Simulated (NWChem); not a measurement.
Molecule: CH$_{7}$InO; SMILES of its parts CO.[InH3]

```xyz
10

In    -0.0195    -0.7701     0.0044
H     -0.7730    -0.9652    -1.5471
H      1.6579    -1.1840     0.2296
H     -1.0240    -0.5738     1.4171
C     -0.4583     2.5629     0.0580
O      0.5066     1.5567    -0.1879
H     -0.7549     2.6013     1.1193
H     -1.3436     2.3159    -0.5423
H     -0.0867     3.5504    -0.2592
H      1.3234     1.7539     0.2850
```
Atoms are numbered in this order, from 1.

Program: NWChem. Coordinates come from a PBE0/def2-SVP optimisation. def2 effective core potentials on In; no spin-orbit coupling. Static field.

For level B3LYP/def2-SVPD:

```
Quantity                          Value
--------------------------------  -----
isotropic polarisability (bohr³)   64.1
```

Q: What are these values for level PBE/def2-SVPD?

A: The isotropic polarisability (bohr³) is 66.6.
